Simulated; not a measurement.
A set of 12 reactions (ligand exchange), with CCSD(T)/CBS values in kJ/mol:

| reaction | ΔE |
| --- | --- |
| `BN[SiH](C)C` + CH₃OH → `CO[SiH](C)C` + `BN` | -50.9 |
| `OC[BH][AlH2]` + HCl → `OCBCl` + `[AlH3]` | -132.6 |
| `C[SiH](C)C#N` + HI → `C[SiH](C)I` + `C#N` | -48.9 |
| `OC[SiH2]O[SiH3]` + `[OH][GeH]([OH])[OH]` → `[OH][GeH]([OH])[O][SiH3]` + `OC[SiH2]O` | 8.8 |
| `CBB(C)[SiH3]` + H–F → `CB(F)[SiH3]` + `BC` | -138.7 |
| `NB(S)S` + HCl → `SB(S)Cl` + NH₃ | 16.5 |
| `[SiH3][GeH2][SiH2][GeH2][SiH2][GeH3]` + `[OH][Ga]([OH])[OH]` → `[OH][Ga]([OH])[O][SiH3]` + `[GeH3][SiH2][GeH2][SiH2][GeH3]` | -72.2 |
| `C[CH2][AlH][SeH]` + PH₃ → `P[SeH]` + `C[CH2][AlH2]` | 123.5 |
| `Cl[SiH]1CS1` + NH₃ → `N[SiH]1CS1` + HCl | 36.3 |
| `CBCC(O)=S` + CH₃NH₂ → `CBNC` + `CC(O)=S` | -165.0 |
| `BOCCO` + `CC(N)O` → `BNC(C)O` + `OCCO` | -12.7 |
| `O[SiH](F)[SiH3]` + `OC=S` → `F[SiH]([SiH3])OC=S` + H₂O | 11.1 |

Computed with an electronic-structure code on PBE0-D4/def2-TZVP structures; ΔE is electronic, products minus reactants. CBS: MP2 limit from def2 TZ/QZ plus the TZ coupled-cluster correction, frozen cores. This one scheme is used for every species. DFT in def2-TZVPP. B3LYP here is the variant with VWN-RPA as its local correlation; programs differ in this. def2 core potentials past Kr. For Ga, Ge, I, Se outer-core shells are correlated without core-valence functions, which leaves a few kJ/mol of doubt a bond. Scalar relativity is left out up to krypton. Each species was taken in one conformer, which may not be the lowest.

(1) Give the mean, mean absolute and largest difference (level minus CCSD(T)/CBS, kJ/mol) for: r2SCAN-D4, B3LYP-D4, ωB97X-V, ωB97M-V, B2PLYP, PBE, r2SCAN, B3LYP, HF/def2-TZVPP, CCSD(T)/def2-TZVPP, HF/def2-QZVPP, HF/CBS(def2), MP2/CBS(def2), CCSD/CBS(def2). (Best estimate.)

The largest T1 diagnostic in the set is 0.018, for `OC=S` (customary mark 0.02).

CCSD(T)/CBS is a level of theory with its own doubt, and the functionals carry their triple-zeta basis error, so these figures describe this set and don't rank the functionals.

## Answers

(1) Computed: 
```
             level  mean  mean absolute  largest
         r2SCAN-D4   0.2            2.8      7.5
          B3LYP-D4  -0.9            3.2      7.9
           ωB97X-V  -0.5            3.4     -9.8
           ωB97M-V  -1.0            3.5     -9.5
            B2PLYP  -2.3            5.3    -14.2
               PBE   2.1            6.1     16.2
            r2SCAN  -0.2            3.2      9.4
             B3LYP  -1.9            6.7    -15.9
     HF/def2-TZVPP  -5.2           12.6    -39.6
CCSD(T)/def2-TZVPP  -0.1            2.4      8.9
     HF/def2-QZVPP  -5.5           13.0    -42.5
      HF/CBS(def2)  -5.5           13.1    -42.9
     MP2/CBS(def2)  -2.0            2.8    -10.2
    CCSD/CBS(def2)  -0.2            1.8     -4.9
```

Wall-clock times of runs on species here (2 to 20 atoms): PBE0-D4/def2-TZVPP single point (45 runs), 0.15 to 6 s each on 2 to 6 threads, plus one NVIDIA H100 GPU for 2 of the runs; r2SCAN-D4/def2-TZVPP single point (45 runs), 0.45 to 18 s each on 2 to 6 threads, plus one NVIDIA H100 GPU for 2 of the runs; wB97X-V/def2-TZVPP single point (45 runs), 0.4 to 13 s each on 2 to 6 threads, plus one NVIDIA H100 GPU for 2 of the runs; CCSD(T)/def2-QZVPP single point (15 runs), 0.75 to 87 s each on 2 threads, plus one NVIDIA H100 GPU for 4 of the runs; MP2/def2-QZVPP single point (30 runs), 4.9 to 56 s each on 2 to 6 threads, plus one NVIDIA H100 GPU for 4 of the runs; PBE0-D4/def2-TZVP vibrational analysis (35 runs), 0.8 s to 5 min each on 2 to 4 threads. They ran on various AMD EPYC, Arm Neoverse and Intel Xeon processors (where recorded). Some hosts and some GPUs were shared, so the times are rough. The program was a development build.
